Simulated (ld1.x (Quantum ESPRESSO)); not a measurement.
mendelevium (Md) ultrasoft: all-electron and pseudo phase curves

* Element: Md (Z = 101)
* Generator: ld1.x (Quantum ESPRESSO) 7.5
* Type: ultrasoft
* Functional: LDA (PZ)
* Relativity: scalar-relativistic
* Frozen core: [Xe] 4f14 5d10
* Valence charge: 23
* Reference configuration: 5f13 6s2 6p6 6d0 7s0 7p0 (charge +2)
* Partial waves: 6s (bound): rcut 1.90, rcutus 2.05 bohr; 7s (bound, empty): rcut 1.90, rcutus 2.05 bohr; 6p (bound): rcut 2.00, rcutus 2.15 bohr; 7p (bound, empty): rcut 2.00, rcutus 2.15 bohr; 6d (bound, empty): rcut 1.95, rcutus 2.70 bohr; 6d channel at -0.05 Ry: rcut 1.95, rcutus 2.70 bohr; 5f (bound): rcut 0.95, rcutus 1.00 bohr; 5f channel at -0.2 Ry: rcut 0.95, rcutus 1.00 bohr
* Local potential: all-electron potential smoothed inside 0.75 bohr (lloc = -1)
* Core correction: none
* Augmentation charge: PSQ, radius 0.85 bohr

The phase is arctan(r·u′/u) with u = r·R(r), unwrapped; energies in Ry, scanned from -8 to 5 Ry. A pole is an energy at which the radial function vanishes at the test radius. The pseudo phase is shifted by a multiple of π to meet the all-electron one at the reference energy, and phase errors are pseudo minus all-electron; the curves can meet again beyond the range given. Levels narrower than the energy grid can be missing from the lists of poles.

Problem. For each channel, where are the poles, and over which energies does the pseudopotential scatter like the atom?

Solution.

```tsv
channel	radius (bohr)	reference energy (Ry)	poles, all-electron	poles, pseudo	unbroken range about the reference energy with phases within 0.05 rad	phase error 1 Ry above the reference energy (rad)
s	2.94	-1.18	-5.67, 0.91	-6.76, -5.67, 0.97	-6.8 to 3.0	+0.003
p	2.94	-0.73	-2.84, 2.92	-2.84, 2.94	the whole range	+0.002
d	2.94	-0.97	-0.13	-0.13	below 2.0	-0.000
f	2.94	-1.51	-1.47, 2.92	-1.47, 2.92	the whole range	+0.000
```

The ghost test of this file was not conclusive. Its overlap operator is not positive definite in a basis up to 400 Ry (lowest eigenvalue s -0.01, p -0.07, d -0.15), so the file is unfit for use: the generalised eigenproblem breaks down once the basis is large enough, and its test numbers describe a broken file.

Phases in the s channel:

| E (Ry) | all-electron | pseudo |
| --- | --- | --- |
| -8.00 | 1.432 | 4.573 |
| -7.52 | 1.425 | 4.567 |
| -7.04 | 1.418 | 4.558 |
| -6.56 | 1.408 | 1.410 |
| -6.08 | 1.390 | 1.391 |
| -5.60 | -1.690 | -1.689 |
| -5.12 | -1.747 | -1.746 |
| -4.64 | -1.767 | -1.766 |
| -4.16 | -1.789 | -1.788 |
| -3.68 | -1.816 | -1.815 |
| -3.20 | -1.855 | -1.854 |
| -2.72 | -1.914 | -1.913 |
| -2.24 | -2.023 | -2.022 |
| -1.76 | -2.281 | -2.280 |
| -1.28 | -3.127 | -3.127 |
| -0.80 | -4.152 | -4.150 |
| -0.32 | -4.478 | -4.475 |
| 0.16 | -4.609 | -4.605 |
| 0.64 | -4.682 | -4.677 |
| 1.12 | -4.734 | -4.726 |
| 1.60 | -4.777 | -4.766 |
| 2.08 | -4.819 | -4.802 |
| 2.56 | -4.867 | -4.840 |
| 3.04 | -4.933 | -4.885 |
| 3.52 | -5.042 | -4.945 |
| 4.00 | -5.291 | -5.040 |
| 4.48 | -6.112 | -5.222 |
| 4.96 | -7.178 | -5.687 |

Timing: the calculation behind this took 4 s (wall time) on one thread (processor not recorded).
